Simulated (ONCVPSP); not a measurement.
Building the ONCV potential for Mg (Z = 12) (LDA (Perdew-Wang 92), non-relativistic).

```json
{
 "Element": "magnesium",
 "Generator": "ONCVPSP 4.0.1",
 "Type": "optimised norm-conserving Vanderbilt (ONCV)",
 "Functional": "LDA (Perdew-Wang 92)",
 "Relativity": "non-relativistic",
 "Frozen core": "[He] 2s2",
 "Valence charge": "8",
 "Reference configuration": "2p6 (charge +2)",
 "Partial waves": "s scattering state at 0.14 Ha: rc 1.00 bohr, ncon 5, nbas 10, qcut 8.2 1/bohr, 2 projectors, debl 2.8 Ha; 2p: rc 0.90 bohr, ncon 3, nbas 7, qcut 12.9 1/bohr, 1 projector",
 "Local potential": "polynomial inside 0.80 bohr (lpopt 2, dvloc0 3 Ha)",
 "Core correction": "Teter function, fcfact 5.25, rcfact 1.15"
}
```

Does this generation succeed?

No. ONCVPSP 4.0.1 stopped with "ERROR pspot: first pseudo wave function has node, program will stop": the optimised pseudo-wave of the first projector has a node, so the radial equation cannot be inverted for a potential. It happened in the s channel.

The ONCVPSP run behind this lasted 0.55 s of wall time on one thread (processor not recorded).
